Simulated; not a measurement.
A nucleus of charge 84.3 with 84 electrons, configuration [Hg] 6p4.

All-electron calculation, scalar-relativistic Kohn-Sham, r2SCAN, spin-polarised, spherical densities, finite nucleus; open shells are filled with parallel spins first (spin-orbit coupling, left out, can overturn this in heavy ions); meta-GGA in the generalised Kohn-Sham scheme; Fermi nuclear charge, rms radius 5.5628 fm. Program: a radial shooting solver on a logarithmic mesh with Libxc functionals.

Energy parts (eV):
| part | energy |
|---|---|
| total | -609235.42 |
| kinetic | 693778.26 |
| electron-nucleus | -1524627.47 |
| Hartree | 232656.25 |
| exchange-correlation | -11042.45 |

Orbitals (lengths in bohr, moments of r in powers of bohr; r(max) is where P^2 peaks; r(90%) holds 90 % of the orbital's charge):
| orbital | occ. | eigenvalue (eV) | <r^4> | r(max) | <r> | r(90%) |
|---|---|---|---|---|---|---|
| 1s up | 1 | -94114.61 | 3.083e-07 | 0.009425 | 0.01546 | 0.0284 |
| 1s down | 1 | -94114.56 | 3.083e-07 | 0.009425 | 0.01546 | 0.0284 |
| 2s up | 1 | -17043.06 | 0.00004394 | 0.05496 | 0.06505 | 0.101 |
| 2s down | 1 | -17043.05 | 0.00004394 | 0.05496 | 0.06505 | 0.101 |
| 2p up | 3 | -14527.12 | 0.00003718 | 0.04602 | 0.05942 | 0.0970 |
| 2p down | 3 | -14527.09 | 0.00003718 | 0.04602 | 0.05942 | 0.0970 |
| 3s up | 1 | -4157.469 | 0.001564 | 0.1549 | 0.1677 | 0.246 |
| 3s down | 1 | -4157.453 | 0.001564 | 0.1549 | 0.1677 | 0.246 |
| 3p up | 3 | -3438.986 | 0.001771 | 0.1557 | 0.1702 | 0.255 |
| 3p down | 3 | -3438.964 | 0.001771 | 0.1557 | 0.1702 | 0.255 |
| 3d up | 5 | -2729.275 | 0.001364 | 0.1271 | 0.1545 | 0.239 |
| 3d down | 5 | -2729.252 | 0.001364 | 0.1271 | 0.1545 | 0.239 |
| 4s up | 1 | -980.0025 | 0.03348 | 0.3477 | 0.3679 | 0.526 |
| 4s down | 1 | -979.9575 | 0.03347 | 0.3477 | 0.3679 | 0.526 |
| 4p up | 3 | -743.6912 | 0.04515 | 0.3676 | 0.3929 | 0.568 |
| 4p down | 3 | -743.6457 | 0.04514 | 0.3676 | 0.3929 | 0.568 |
| 4d up | 5 | -476.4152 | 0.05976 | 0.3728 | 0.4117 | 0.611 |
| 4d down | 5 | -476.3627 | 0.05974 | 0.3728 | 0.4117 | 0.611 |
| 4f up | 7 | -183.8581 | 0.08838 | 0.3333 | 0.4257 | 0.671 |
| 4f down | 7 | -183.7974 | 0.08834 | 0.3333 | 0.4256 | 0.670 |
| 5s up | 1 | -181.8722 | 0.7527 | 0.7490 | 0.8055 | 1.14 |
| 5s down | 1 | -181.7321 | 0.7539 | 0.7491 | 0.8058 | 1.14 |
| 5p up | 3 | -114.4186 | 1.303 | 0.8334 | 0.9141 | 1.31 |
| 5p down | 3 | -114.3340 | 1.298 | 0.8337 | 0.9142 | 1.31 |
| 5d up | 5 | -38.5257 | 4.019 | 0.9860 | 1.161 | 1.74 |
| 5d down | 5 | -38.3281 | 3.844 | 0.9857 | 1.154 | 1.72 |
| 6s up | 1 | -21.1719 | 33.51 | 1.779 | 2.039 | 2.96 |
| 6s down | 1 | -19.5963 | 32.19 | 1.759 | 2.014 | 2.93 |
| 6p up | 3 | -8.9917 | 104.0 | 2.243 | 2.661 | 3.94 |
| 6p down | 1 | -7.2551 | 120.0 | 2.237 | 2.714 | 4.08 |

The highest occupied level is 6p down at -7.255 eV. The electron density at the nucleus is 3.577e+06 e/bohr^3 (large components only). Summed over all electrons, <r^2> = 71.39 bohr^2, which gives a Langevin (diamagnetic) susceptibility term of -56.5 x 10^-6 cm^3/mol.

Timing: the calculation behind this took 0.26 s of wall time on one thread (processor not recorded).
